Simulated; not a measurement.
The numbers below are computed, except where a source is named.
Species: Rf. Configuration: [Rn] 5f14 7s2 7d2 (not the ground configuration). Code: a radial shooting solver on a logarithmic mesh with Libxc functionals. Model: scalar-relativistic Kohn-Sham, PBE, spin-polarised, spherical densities, finite nucleus; open shells are filled with parallel spins first (spin-orbit coupling, left out, can overturn this in heavy ions); Fermi nuclear charge, rms radius 5.95 fm (estimated from 0.836 A^(1/3) + 0.57 fm).

Normalised radial functions P(r) = r R(r), r in bohr:

| r | 5f up | 7s up |
|---|---|---|
| 0.001609 | 0.0000 | 0.0481 |
| 0.001918 | 0.0000 | 0.0515 |
| 0.002269 | 0.0000 | 0.0544 |
| 0.002706 | 0.0000 | 0.0569 |
| 0.003201 | 0.0000 | 0.0585 |
| 0.003817 | 0.0000 | 0.0589 |
| 0.004516 | 0.0000 | 0.0578 |
| 0.005385 | 0.0000 | 0.0546 |
| 0.00637 | 0.0001 | 0.0491 |
| 0.007595 | 0.0001 | 0.0402 |
| 0.008985 | 0.0002 | 0.0285 |
| 0.01071 | 0.0004 | 0.0126 |
| 0.01267 | 0.0007 | -0.0056 |
| 0.01511 | 0.0014 | -0.0270 |
| 0.01788 | 0.0025 | -0.0480 |
| 0.02115 | 0.0043 | -0.0671 |
| 0.02522 | 0.0078 | -0.0813 |
| 0.02983 | 0.0134 | -0.0852 |
| 0.03557 | 0.0232 | -0.0750 |
| 0.04208 | 0.0384 | -0.0494 |
| 0.05018 | 0.0635 | -0.0069 |
| 0.05936 | 0.0995 | 0.0426 |
| 0.07078 | 0.1540 | 0.0908 |
| 0.08372 | 0.2245 | 0.1172 |
| 0.09984 | 0.3173 | 0.1077 |
| 0.1181 | 0.4180 | 0.0563 |
| 0.1408 | 0.5208 | -0.0309 |
| 0.1666 | 0.5929 | -0.1157 |
| 0.1986 | 0.6086 | -0.1621 |
| 0.235 | 0.5361 | -0.1322 |
| 0.2802 | 0.3490 | -0.0222 |
| 0.3315 | 0.0695 | 0.1155 |
| 0.3953 | -0.2914 | 0.2168 |
| 0.4676 | -0.6404 | 0.2084 |
| 0.5575 | -0.9362 | 0.0745 |
| 0.6595 | -1.0977 | -0.1206 |
| 0.7802 | -1.1240 | -0.2904 |
| 0.9303 | -1.0290 | -0.3525 |
| 1.101 | -0.8643 | -0.2650 |
| 1.312 | -0.6620 | -0.0436 |
| 1.552 | -0.4754 | 0.2264 |
| 1.851 | -0.3098 | 0.4869 |
| 2.19 | -0.1896 | 0.6501 |
| 2.611 | -0.1030 | 0.6981 |
| 3.089 | -0.0517 | 0.6318 |
| 3.683 | -0.0219 | 0.4830 |
| 4.357 | -0.0082 | 0.3187 |
| 5.195 | -0.0025 | 0.1806 |
| 6.146 | -0.0006 | 0.0899 |
| 7.329 | -0.0001 | 0.0354 |
| 8.669 | 0.0000 | 0.0116 |
| 10.34 | 0.0000 | 0.0027 |
| 12.23 | 0.0000 | 0.0005 |
| 14.58 | 0.0000 | 0.0001 |
| 17.25 | 0.0000 | 0.0000 |
| 20.57 | 0.0000 | 0.0000 |
| 24.33 | 0.0000 | 0.0000 |

5f up: eigenvalue -28.272 eV, 1 radial node at r = 0.344 bohr, <r> = 0.936 bohr, 90 % of the charge inside 1.47 bohr. 7s up: eigenvalue -12.573 eV, 6 radial nodes at r = 0.0121, 0.0514, 0.133, 0.288, 0.596, 1.35 bohr, <r> = 2.88 bohr, 90 % of the charge inside 4.13 bohr.

Time and hardware: the calculation behind this took 0.31 s of wall time on one thread (processor not recorded).
